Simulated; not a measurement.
The numbers below are computed, except where a source is named.
Rb I, configuration [Kr] 5s1.

Level of theory: scalar-relativistic Kohn-Sham, r2SCAN, spin-polarised, spherical densities, finite nucleus; open shells are filled with parallel spins first (spin-orbit coupling, left out, can overturn this in heavy ions); meta-GGA in the generalised Kohn-Sham scheme; Fermi nuclear charge, rms radius 4.2036 fm (a radial shooting solver on a logarithmic mesh with Libxc functionals).

Energy parts (eV):
part                       energy
total                  -81135.718
kinetic                 83098.103
electron-nucleus      -195527.168
Hartree                 34044.413
exchange-correlation    -2751.066

Orbitals (lengths in bohr, moments of r in powers of bohr; <r^-3> diverges for s and p1/2; r(max) is where P^2 peaks):
orbital	occ.	eigenvalue (eV)	r(max)	<r^-3>	<r^4>
1s up	1	-15070.92	0.02629	-	0.00001237
1s down	1	-15070.92	0.02629	-	0.00001237
2s up	1	-2023.473	0.1494	-	0.002398
2s down	1	-2023.469	0.1494	-	0.002398
2p up	3	-1791.516	0.1197	1644	0.001735
2p down	3	-1791.511	0.1197	1644	0.001735
3s up	1	-304.9265	0.4502	-	0.1398
3s down	1	-304.9165	0.4502	-	0.1398
3p up	3	-229.6665	0.4462	249.4	0.1644
3p down	3	-229.6554	0.4462	249.4	0.1643
3d up	5	-105.6970	0.3946	30.81	0.2387
3d down	5	-105.6835	0.3946	30.82	0.2386
4s up	1	-33.0331	1.262	-	9.357
4s down	1	-32.9912	1.262	-	9.407
4p up	3	-16.5407	1.427	23.83	20.84
4p down	3	-16.4920	1.428	23.89	19.83
5s up	1	-2.4952	4.407	-	1521

The highest occupied level is 5s up at -2.495 eV. The density falls to 0.001 e/bohr^3 at r = 4.57 bohr.

Timing: the calculation behind this took 0.19 s on one thread (processor not recorded).
